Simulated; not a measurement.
Neutral copernicium, configuration [Rn] 5f14 6d10 7s2 (a chosen configuration; the ground configuration is not known).

Calculated with a radial shooting solver on a logarithmic mesh with Libxc functionals: scalar-relativistic Kohn-Sham, PBE, spin-polarised, spherical densities, point nucleus.

Energy parts (hartree):
total: -47070.1458
kinetic: 63574.9667
electron-nucleus: -126689.7221
Hartree: 16729.6450
exchange-correlation: -685.0353

Orbitals (lengths in bohr, moments of r in powers of bohr):
orbital  occ.  eigenvalue (hartree)   <1/r>       <r>
1s          2             -7121.978   192.6  0.009712
2s          2             -1450.383   45.24   0.04088
2p          6             -1079.650   31.37   0.04156
3s          2             -388.1606   16.00    0.1070
3p          6             -289.5129   12.28    0.1173
3d         10             -231.6009   11.04    0.1083
4s          2             -110.6294   6.961    0.2284
4p          6             -78.81904   5.580    0.2578
4d         10             -56.78687   4.989    0.2663
4f         14             -36.32961   4.628    0.2528
5s          2             -28.53253   3.286    0.4511
5p          6             -17.99066   2.657    0.5247
5d         10              -9.98065   2.268    0.5922
5f         14              -2.65921   1.828    0.7096
6s          2              -5.04958   1.489    0.9224
6p          6              -2.24233   1.128     1.167
6d         10              -0.29458  0.7437     1.754
7s          2              -0.34701  0.5231     2.440

The highest occupied level is 6d at -8.016 eV. The density falls to 0.001 e/bohr^3 at r = 4.29 bohr. Summed over all electrons, <r^2> = 77.98 bohr^2, which gives a Langevin (diamagnetic) susceptibility term of -61.8 x 10^-6 cm^3/mol.

Run time: the run behind this took 0.52 s on one thread (processor not recorded).
